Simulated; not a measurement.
Reaction (formal exchange of groups at the Si–Si bond): `[SiH3][SiH2]Cl` + `C[SiH]1[BH][AlH]1` → `C[Si]1([SiH3])[BH][AlH]1` + `[SiH3]Cl`

Isolated molecules relaxed with PBE0-D4/def2-TZVP; ΔE leaves out vibrations. CBS: MP2 limit from def2 TZ/QZ plus the TZ coupled-cluster correction, frozen cores. This one scheme is used for every species. DFT in def2-TZVPP. Close contacts that the SMILES don't draw, and that count in the energies: H···Al 1.90 Å in `C[Si]1([SiH3])[BH][AlH]1`.

`[SiH3][SiH2]Cl`:

```xyz
8

Si    1.065    0.558   -0.078
Si   -0.970   -0.553    0.218
Cl   -1.997   -0.541   -1.573
H     1.824    0.560    1.202
H     0.810    1.960   -0.499
H     1.864   -0.135   -1.122
H    -0.774   -1.969    0.618
H    -1.822    0.118    1.233
```

`C[SiH]1[BH][AlH]1`:

Cartesian coordinates in Å:
```
C -1.239 -0.439 0.214
Si -0.042 0.272 -1.089
B 1.784 0.175 -0.764
Al 1.294 0.242 1.150
H -2.085 0.233 0.374
H -1.623 -1.395 -0.154
H -0.834 -0.675 1.212
H -0.878 0.688 -2.253
H 2.737 0.547 -1.369
H 0.887 0.351 2.681
```

`C[Si]1([SiH3])[BH][AlH]1`:

```xyz
13

C    -0.958    1.284    1.702
Si    0.185    0.450    0.461
Si   -0.868   -0.334   -1.443
B     2.024    0.220    0.207
Al    1.538   -1.515   -0.695
H    -1.360    2.214    1.293
H    -1.796    0.634    1.963
H    -0.400    1.518    2.610
H    -2.127   -1.120   -1.326
H     0.157   -1.360   -1.994
H    -0.996    0.559   -2.625
H     2.969    0.512    0.872
H     1.630   -3.064   -1.024
```

`[SiH3]Cl`:

```xyz
5

Si   -0.073   -0.103   -0.025
Cl    1.088    1.542    0.381
H    -0.927   -0.379    1.152
H     0.820   -1.253   -0.297
H    -0.909    0.193   -1.211
```

```json
{"species": "`[SiH3][SiH2]Cl`", "r2SCAN energy (Eh)": "-1042.17414"}
{"species": "`C[SiH]1[BH][AlH]1`", "r2SCAN energy (Eh)": "-598.35199"}
{"species": "`C[Si]1([SiH3])[BH][AlH]1`", "r2SCAN energy (Eh)": "-889.05002"}
{"species": "`[SiH3]Cl`", "r2SCAN energy (Eh)": "-751.49714"}
```

(1) Work out ΔE.

(2) What do rigid-rotor, harmonic-oscillator terms from PBE0-D4/def2-TZVP frequencies (298.15 K, 1 bar) make of the CCSD(T)/CBS value? (Best estimate.)

Largest T1 diagnostic among the species: 0.016.

Answers

(1) ΔE = (-889.05002) + (-751.49714) − (-1042.17414) − (-598.35199) = -0.02103 Eh = -13.2 kcal/mol. CCSD(T)/CBS gives -12.8 kcal/mol.

(2) The calculation gave: ΔZPE = +0.9 kcal/mol, ΔH = -12.1 kcal/mol, ΔS = -26 J/(mol·K), ΔG = -10.3 kcal/mol.

In def2-TZVPP, CCSD(T) changes the Hartree–Fock value by −2.4 kcal/mol (the triples alone add −0.7 kcal/mol) and MP2 changes it by −3.3 kcal/mol. Leaving LDA and LC-ωPBE aside and taking each functional with its dispersion term where it has one, the values, not all of them listed here, spread over 3.7 kcal/mol, from B97M-V to BLYP-D4. LDA lies −0.8 kcal/mol from PBE without D4.

Wall-clock times of runs on species here (5 to 13 atoms): BLYP-D4/def2-TZVPP single point (4 runs), 0.9 to 3.8 s each; LC-wPBE/def2-TZVPP single point (2 runs), 2.6 to 4.4 s each; PBE0-D4/def2-TZVPP single point (4 runs), 1.1 to 5.5 s each; PBE0-D4/def2-TZVP relaxation (4 runs), 5.5 to 48 s each; CCSD(T)/def2-TZVPP single point (4 runs), 2.6 s to 3.7 min each; PBE0-D4/def2-TZVP vibrational analysis (4 runs), 13 s to 3 min each. They ran on 2 to 4 threads of Arm Neoverse V1 (where recorded). Some hosts were shared, and the program was a development build.
